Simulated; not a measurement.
Reaction (formal hydrolysis of the Si–B bond): `CB[SiH2][SiH2]F` + H₂O → `O[SiH2][SiH2]F` + `BC`

Isolated molecules relaxed with PBE0-D4/def2-TZVP; ΔE leaves out vibrations. CCSD(T)/CBS adds triple-zeta CCSD(T) − MP2 to the extrapolated MP2 energy (def2 sets, frozen cores). This one scheme is used for every species. DFT in def2-TZVPP. B3LYP here is the variant with VWN-RPA as its local correlation; programs differ in this. Each species was taken in one conformer, which may not be the lowest.

`CB[SiH2][SiH2]F`:

```xyz
13

C    -1.184   -0.068   -1.847
B    -0.325   -0.963   -0.915
Si   -0.233   -0.703    1.077
Si    1.388    0.966    1.398
F     1.545    1.319    2.958
H    -0.468    0.658   -2.270
H    -1.980    0.507   -1.371
H    -1.578   -0.605   -2.714
H     0.407   -1.772   -1.415
H     0.203   -1.908    1.837
H    -1.503   -0.189    1.666
H     2.723    0.537    0.902
H     1.003    2.220    0.695
```

H₂O:

Z-matrix (Å, degrees):
```
O
H 1 0.960
H 1 0.960 2 105.1
```

`O[SiH2][SiH2]F`:

Cartesian coordinates in Å:
```
O 0.563 1.446 1.149
Si -0.223 0.881 -0.192
Si 0.082 -1.446 -0.131
F -0.666 -2.086 -1.403
H 0.561 2.391 1.311
H 0.343 1.459 -1.445
H -1.673 1.228 -0.168
H -0.506 -2.052 1.093
H 1.518 -1.822 -0.213
```

`BC`:

Cartesian coordinates in Å:
```
B 0.166 -0.707 0.496
C -0.181 0.560 -0.325
H 1.031 -0.686 1.325
H -0.377 -1.752 0.273
H 0.042 1.508 0.167
H 0.506 0.500 -1.188
H -1.187 0.578 -0.749
```

```
             level  ΔE (kJ/mol)  difference from CCSD(T)/CBS
            PBE-D4        -62.6                         20.3
           PBE0-D4        -70.3                         12.6
            B2PLYP        -94.0                        -11.1
            r2SCAN        -80.5                          2.4
              PBE0        -74.3                          8.6
             B3LYP        -93.3                        -10.4
     HF/def2-TZVPP       -118.4                        -35.5
    MP2/def2-TZVPP        -90.6                         -7.7
SCS-MP2/def2-TZVPP        -97.3                        -14.4
   CCSD/def2-TZVPP        -88.7                         -5.8
CCSD(T)/def2-TZVPP        -83.9                         -1.0
     HF/def2-QZVPP       -119.5                        -36.6
    MP2/def2-QZVPP        -90.4                         -7.5
SCS-MP2/def2-QZVPP        -97.0                        -14.1
      HF/CBS(def2)       -119.6                        -36.7
    CCSD/CBS(def2)        -87.7                         -4.8
       CCSD(T)/CBS        -82.9                            0
```

Largest T1 diagnostic among the species: 0.013.

In def2-TZVPP, CCSD(T) changes the Hartree–Fock value by +34.5 kJ/mol (the triples alone add +4.8 kJ/mol) and MP2 changes it by +27.8 kJ/mol. The D4 term adds +6.7 kJ/mol with B3LYP and +4.1 kJ/mol with PBE0; it sums over pairs of atoms, weighted by their polarisabilities, and B3LYP, whose exchange is more repulsive, gets the larger term.

CCSD(T)/CBS has its own doubt, a few kJ/mol and more with outer-core shells, so smaller differences from it don't rank the levels.

Wall-clock times of runs on species here (3 to 13 atoms): PBE-D4/def2-TZVPP single point (4 runs), 0.25 to 2.9 s each on 2 to 4 threads; PBE0-D4/def2-TZVPP single point (4 runs), 0.2 to 3.7 s each on 2 to 4 threads; CCSD(T)/def2-QZVPP single point (3 runs), 1.4 to 28 s each on 2 threads, plus one NVIDIA H100 GPU for 2 of the runs; PBE0-D4/def2-TZVP relaxation (4 runs), 0.8 to 54 s each on 2 to 4 threads; MP2/def2-QZVPP single point, 28 s on 4 threads; PBE0-D4/def2-TZVP vibrational analysis (3 runs), 0.8 s to 3.1 min each on 2 to 4 threads. They ran on AMD EPYC 7R13 or Arm Neoverse V2 (where recorded). Some hosts and some GPUs were shared with other jobs. The program was a development build.
